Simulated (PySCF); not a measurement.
Isomers of C5H10O2, mass 102.068 u with the commonest isotopes. Theory: CAM-B3LYP/def2-SVPD in PySCF (dipole) on a GFN2-xTB geometry, gas phase. One conformer each, none proved a minimum here; rigid rotors.

Problem. Order these by out-of-plane moment Σ m c² = (Ia + Ib − Ic)/2, smallest first.
A. `[CH3:1][C:2]([CH3:3])([CH3:4])[C:5](=[O:6])[OH:7]` with C2–C5–O7–H 180°
B. `[CH3:1][CH2:2][CH2:3][CH2:4][C:5](=[O:6])[OH:7]` with C1–C2–C3–C4 179°, C2–C3–C4–C5 -178°, C3–C4–C5–O6 4°, C4–C5–O7–H -179°
C. `[CH3:1][CH:2]([CH3:3])[CH2:4][C:5](=[O:6])[OH:7]` with C1–C2–C4–C5 71°, C2–C4–C5–O6 17°, C4–C5–O7–H -178° (isovaleric acid)
D. `[CH3:1][O:2][CH2:3][CH2:4][CH2:5][CH:6]=[O:7]` with C1–O2–C3–C4 178°, O2–C3–C4–C5 -61°, C3–C4–C5–C6 -73°, C4–C5–C6–O7 -3°
E. `[CH3:1][O:2][CH2:3][O:4][CH:5]1[CH2:6][CH2:7]1` with C1–O2–C3–O4 -67°, O2–C3–O4–C5 -68°, C3–O4–C5–C6 -87°
F. `[CH3:1][O:2][C:3](=[O:4])[CH:5]([CH3:6])[CH3:7]` with C1–O2–C3–O4 -1°, O2–C3–C5–C6 152°

Solution. B (6.30 u·Å²), E (27.97 u·Å²), F (30.01 u·Å²), C (32.46 u·Å²), D (39.31 u·Å²), A (55.27 u·Å²).

Problem. Order these by rotational constant C, largest first.
A. `[CH3:1][O:2][C:3](=[O:4])[CH:5]([CH3:6])[CH3:7]` with C1–O2–C3–O4 -1°, O2–C3–C5–C6 152°
B. `[CH3:1][CH:2]([CH3:3])[CH2:4][C:5](=[O:6])[OH:7]` with C1–C2–C4–C5 71°, C2–C4–C5–O6 17°, C4–C5–O7–H -178°
C. `[CH3:1][CH2:2][CH2:3][CH2:4][C:5](=[O:6])[OH:7]` with C1–C2–C3–C4 179°, C2–C3–C4–C5 -178°, C3–C4–C5–O6 4°, C4–C5–O7–H -179°
D. `[CH3:1][C:2]([CH3:3])([CH3:4])[C:5](=[O:6])[OH:7]` with C2–C5–O7–H 180°
E. `[CH3:1][O:2][CH2:3][O:4][CH:5]1[CH2:6][CH2:7]1` with C1–O2–C3–O4 -67°, O2–C3–O4–C5 -68°, C3–O4–C5–C6 -87°
F. `[CH3:1][O:2][CH2:3][CH2:4][CH2:5][CH:6]=[O:7]` with C1–O2–C3–C4 178°, O2–C3–C4–C5 -61°, C3–C4–C5–C6 -73°, C4–C5–C6–O7 -3°

Solution. D (2010 MHz), A (1521 MHz), B (1374 MHz), E (1339 MHz), F (1308 MHz), C (960.9 MHz).

Problem. Order these by rotational constant A, smallest first.
A. `[CH3:1][CH:2]([CH3:3])[CH2:4][C:5](=[O:6])[OH:7]` with C1–C2–C4–C5 71°, C2–C4–C5–O6 17°, C4–C5–O7–H -178°
B. `[CH3:1][CH2:2][CH2:3][CH2:4][C:5](=[O:6])[OH:7]` with C1–C2–C3–C4 179°, C2–C3–C4–C5 -178°, C3–C4–C5–O6 4°, C4–C5–O7–H -179°
C. `[CH3:1][C:2]([CH3:3])([CH3:4])[C:5](=[O:6])[OH:7]` with C2–C5–O7–H 180°
D. `[CH3:1][O:2][C:3](=[O:4])[CH:5]([CH3:6])[CH3:7]` with C1–O2–C3–O4 -1°, O2–C3–C5–C6 152°
E. `[CH3:1][O:2][CH2:3][O:4][CH:5]1[CH2:6][CH2:7]1` with C1–O2–C3–O4 -67°, O2–C3–O4–C5 -68°, C3–O4–C5–C6 -87°

Solution. C (3348 MHz), D (4798 MHz), A (4973 MHz), E (7018 MHz), B (8018 MHz).

```json
{"SMILES": "CC(C)(C)C(=O)O", "point group": "Cs", "Ia (u·Å²)": "150.95", "Ib (u·Å²)": "211.08", "Ic (u·Å²)": "251.49", "κ": "-0.43", "μa (D)": "0.81", "μb (D)": "1.67", "μc (D)": "0.00"}
{"SMILES": "COC(=O)C(C)C", "point group": "C1", "Ia (u·Å²)": "105.33", "Ib (u·Å²)": "286.98", "Ic (u·Å²)": "332.30", "κ": "-0.85", "μa (D)": "0.26", "μb (D)": "1.60", "μc (D)": "0.93"}
{"SMILES": "COCCCC=O", "point group": "C1", "Ia (u·Å²)": "103.66", "Ib (u·Å²)": "361.24", "Ic (u·Å²)": "386.27", "κ": "-0.95", "μa (D)": "0.91", "μb (D)": "1.02", "μc (D)": "1.01"}
{"SMILES": "CC(C)CC(=O)O", "point group": "C1", "Ia (u·Å²)": "101.62", "Ib (u·Å²)": "331.02", "Ic (u·Å²)": "367.74", "κ": "-0.92", "μa (D)": "0.22", "μb (D)": "1.31", "μc (D)": "0.76"}
{"SMILES": "CCCCC(=O)O", "point group": "near Cs", "Ia (u·Å²)": "63.03", "Ib (u·Å²)": "475.51", "Ic (u·Å²)": "525.95", "κ": "-0.97", "μa (D)": "0.24", "μb (D)": "1.69", "μc (D)": "0.00"}
{"SMILES": "COCOC1CC1", "point group": "C1", "Ia (u·Å²)": "72.01", "Ib (u·Å²)": "361.46", "Ic (u·Å²)": "377.54", "κ": "-0.98", "μa (D)": "0.11", "μb (D)": "0.16", "μc (D)": "0.03"}
```

Run times: 6 timed runs behind this (TDDFT CAM-B3LYP/def2-SVPD; inputs of 17 atoms) took 54 s to 2.2 min of wall time each (median 66 s), on one thread of Intel Xeon Platinum 8259CL (where recorded). Some hosts were shared with other jobs, which can slow a run.
